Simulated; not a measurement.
`OCO[SiH2][SiH3]` + `CO[SiH2]OC` → `CO[SiH2]O[SiH3]` + `C[SiH2]OCO`  (redistribution)

Calculated with an electronic-structure code (gas phase, PBE0-D4/def2-TZVP geometries, no zero-point term in ΔE). CCSD(T)/CBS adds triple-zeta CCSD(T) − MP2 to the extrapolated MP2 energy (def2 sets, frozen cores). DFT in def2-TZVPP. One conformer a species, not always the lowest.

```csv
level,ΔE (kJ/mol)
r2SCAN,-214.1
CCSD(T)/def2-TZVPP,-219.4
```

(1) What does CCSD(T)/CBS give? (Estimate.)

Largest T1 diagnostic among the species: 0.012.

Results:

(1) The program gave: -222.6 kJ/mol. The listed levels differ from it by 8.5, 3.2 kJ/mol.

From PBE to PBE0 (25 % exact exchange), in def2-TZVPP and without D4, ΔE moves by −11.7 kJ/mol.

CCSD(T)/CBS has its own doubt, a few kJ/mol and more with outer-core shells, so smaller differences from it don't rank the levels.

Wall-clock times of runs on species here: CCSD(T)/def2-TZVPP single point (4 runs), 2.5 to 5 min each. They ran on 4 threads of various Arm Neoverse and Intel Xeon processors. Shared hosts; development build.
